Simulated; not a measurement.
The protactinium ion Pa34+, configuration [Kr] 4d10 4f11.

Method: Dirac Kohn-Sham, relativistic LDA (MacDonald-Vosko exchange, VWN5 correlation), spin-unpolarised, spherical densities, finite nucleus; open shells fill j = l - 1/2 first; Fermi nuclear charge, rms radius 5.6995 fm; computed with a radial shooting solver on a logarithmic mesh with Libxc functionals.

Energy parts (eV):
| part | energy |
|---|---|
| total | -724462.11 |
| kinetic | 879283.43 |
| electron-nucleus | -1798006.98 |
| Hartree | 203655.96 |
| exchange-correlation | -9394.52 |

Orbitals (lengths in bohr, moments of r in powers of bohr; <r^-3> diverges for s and p1/2; r(90%) holds 90 % of the orbital's charge):
| orbital | occ. | eigenvalue (eV) | <1/r> | r(90%) | <r^-3> |
|---|---|---|---|---|---|
| 1s1/2 | 2 | -112898.5 | 119.4 | 0.0258 | - |
| 2s1/2 | 2 | -21935.32 | 30.15 | 0.0913 | - |
| 2p1/2 | 2 | -21216.36 | 30.11 | 0.0791 | - |
| 2p3/2 | 4 | -17644.38 | 22.44 | 0.0924 | 33630 |
| 3s1/2 | 2 | -6338.990 | 11.02 | 0.221 | - |
| 3p1/2 | 2 | -6007.659 | 10.94 | 0.213 | - |
| 3p3/2 | 4 | -5181.810 | 8.907 | 0.238 | 8355 |
| 3d3/2 | 4 | -4648.296 | 8.816 | 0.212 | 1491 |
| 3d5/2 | 6 | -4478.146 | 8.400 | 0.219 | 1156 |
| 4s1/2 | 2 | -2368.605 | 4.832 | 0.458 | - |
| 4p1/2 | 2 | -2218.292 | 4.735 | 0.459 | - |
| 4p3/2 | 4 | -1991.417 | 4.043 | 0.504 | 2339 |
| 4d3/2 | 4 | -1749.247 | 3.891 | 0.506 | 398.2 |
| 4d5/2 | 6 | -1705.562 | 3.748 | 0.518 | 302.5 |
| 4f5/2 | 6 | -1390.215 | 3.529 | 0.505 | 77.68 |
| 4f7/2 | 5 | -1378.100 | 3.477 | 0.511 | 73.12 |

The highest occupied level is 4f7/2 at -1378.1 eV. For comparison, the ionisation energy in NIST's Atomic Spectra Database is 1370 eV (theoretical). In exact Kohn-Sham theory the highest level is minus the ionisation energy, but local and semilocal functionals leave it too shallow, through self-interaction and a potential that decays too fast; potentials with the right tail come closer.

Beside tabulated values, note that spin-unpolarised runs miss the spin-polarisation part of the exchange energy of open shells.

The run behind this took 0.1 s of wall time on one thread (processor not recorded).
